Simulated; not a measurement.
Species: Au+. Configuration: [Xe] 4f14 5d10.

Calculated with a radial shooting solver on a logarithmic mesh with Libxc functionals: non-relativistic Kohn-Sham, LDA (Slater exchange, Perdew-Wang correlation), spin-polarised, spherical densities, point nucleus; relativity is left out, which matters for an element this heavy.

Energy parts (eV):
part                       energy
total                  -486008.36
kinetic                 485844.32
electron-nucleus      -1157288.99
Hartree                 194504.41
exchange-correlation     -9068.11

Orbitals (lengths in bohr, moments of r in powers of bohr; <r^-3> diverges for s and p1/2; r(90%) holds 90 % of the orbital's charge):
orbital  occ.  eigenvalue (eV)   <1/r>  <r^-3>  r(90%)
1s          2        -73029.83   78.41       -  0.0341
2s          2        -12195.48   18.45       -   0.124
2p          6        -11728.45   18.50   17430   0.110
3s          2        -2860.237   7.147       -   0.297
3p          6        -2639.348   7.105    3794   0.289
3d         10        -2225.859   7.038   676.2   0.262
4s          2        -608.6069   3.124       -   0.642
4p          6        -513.3748   3.038   895.6   0.656
4d         10        -337.9463   2.856   141.0   0.687
4f         14        -102.7057   2.509   30.58   0.778
5s          2         -92.6116   1.295       -    1.47
5p          6         -62.3868   1.179   151.2    1.63
5d         10         -16.1165  0.8528   13.08    2.42

The highest occupied level is 5d at -16.116 eV. Virial ratio -V/T = 2.00034. The electron density at the nucleus is 3.533e+05 e/bohr^3. For comparison, the ionisation energy in NIST's Atomic Spectra Database is 20.20 eV (measured). In exact Kohn-Sham theory the highest level is minus the ionisation energy, but local and semilocal functionals leave it too shallow, through self-interaction and a potential that decays too fast; potentials with the right tail come closer. Summed over all electrons, <r^2> = 48.48 bohr^2, which gives a Langevin (diamagnetic) susceptibility term of -38.4 x 10^-6 cm^3/mol.

The run behind this took 0.25 s on one thread (processor not recorded).
